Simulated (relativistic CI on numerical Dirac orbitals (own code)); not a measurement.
**Cm⁵⁺ (5f5) in a crystal field**

Calculated by Dirac-Coulomb-Breit CI, separate exchange-only KLI orbitals for each configuration, QED by a radiative potential, valence Slater integrals scaled by 0.8, one configuration in a parametric crystal field (own radial code).

Field parameters in Wybourne normalisation. The field is a parameter set, without covalency.

S is read from ⟨S²⟩ = S(S + 1).

Powder χT (cm³ K mol⁻¹) by Van Vleck's formula, with temperature-independent terms:

```tsv
Field	2 K	5 K	10 K	20 K	50 K	100 K	200 K	300 K
D3d, B20 = -4190, B40 = -3050, B43 = -3900, B60 = 2350, B63 = 130, B66 = -1620 cm⁻¹	0.106	0.107	0.108	0.111	0.118	0.131	0.156	0.181
D3h, B20 = 620, B40 = -160, B60 = -3380, B66 = -1080 cm⁻¹	0.107	0.113	0.122	0.14	0.183	0.213	0.239	0.255
```

**Question.** For D3h, B20 = 620, B40 = -160, B60 = -3380, B66 = -1080 cm⁻¹: what effective moment follows at 300 K?

**Answer.** μ_eff = √(8χT) = 1.43 μB. The LS value g√(J(J + 1)) of the free ion's ⁶H°5/2 level is 0.85 μB. The level holds only 60 % of that term, so intermediate coupling accounts for much of any difference.
